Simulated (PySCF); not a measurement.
Electron correlation in Pb⁻ (lead, charge -1)

[Xe] 4f14 5d10 6s2 6p3, high-spin 4S determinant. Calculation: PySCF 2.14, in aug-cc-pVQZ-DK3; scalar relativity by spin-free X2C-1e. Frozen: [Xe] 4f14 5d10; 5 electrons correlated.

```json
{"level": "CCSD", "correlation energy (mhartree)": "-62.84"}
{"level": "(T)", "correlation energy (mhartree)": "-2.62"}
{"level": "CCSD(T)", "correlation energy (mhartree)": "-65.46"}
```

Diagnostics: T1 = 0.0082, D1 = 0.0190, largest double amplitude 0.031.

Q: Is a single reference adequate?

A: Yes, within this model without spin-orbit coupling: T1 lies below 0.03 and no double amplitude reaches 0.07.

Spin-orbit coupling is strong in this species, so the high-spin LS determinant is a model state.
